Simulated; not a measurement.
Results of a calculation; reference values are marked as such.
Species: Ac LVII. Configuration: [Ar] 3d10 4s2 4p3. Code: a radial shooting solver on a logarithmic mesh with Libxc functionals. Model: Dirac Kohn-Sham, LDA (Slater exchange, Perdew-Wang correlation), spin-unpolarised, spherical densities, finite nucleus; open shells fill j = l - 1/2 first; Fermi nuclear charge, rms radius 5.6697 fm.

Unscreened Slater integrals over Kohn-Sham orbitals (cm^-1). Large and small components are both included.

F0(4p3/2,4p3/2): 613050
F2(4p3/2,4p3/2): 315420
F0(4p3/2,4p1/2): 635420
G2(4p3/2,4p1/2): 311680
F0(4p3/2,4s1/2): 629930
G1(4p3/2,4s1/2): 414810
F0(4p3/2,3d5/2): 776270
F2(4p3/2,3d5/2): 228460
G1(4p3/2,3d5/2): 72921
G3(4p3/2,3d5/2): 74499
F0(4p1/2,4p1/2): 662100
F0(4p1/2,4s1/2): 655260
G1(4p1/2,4s1/2): 431710
F0(4p1/2,3d5/2): 825610
G3(4p1/2,3d5/2): 83766
F0(4s1/2,4s1/2): 649340
F0(4s1/2,3d5/2): 809590
G2(4s1/2,3d5/2): 79546
F0(3d5/2,3d5/2): 1395200
F2(3d5/2,3d5/2): 717720
F4(3d5/2,3d5/2): 463390

The calculation behind this took 0.07 s on one thread (processor not recorded).
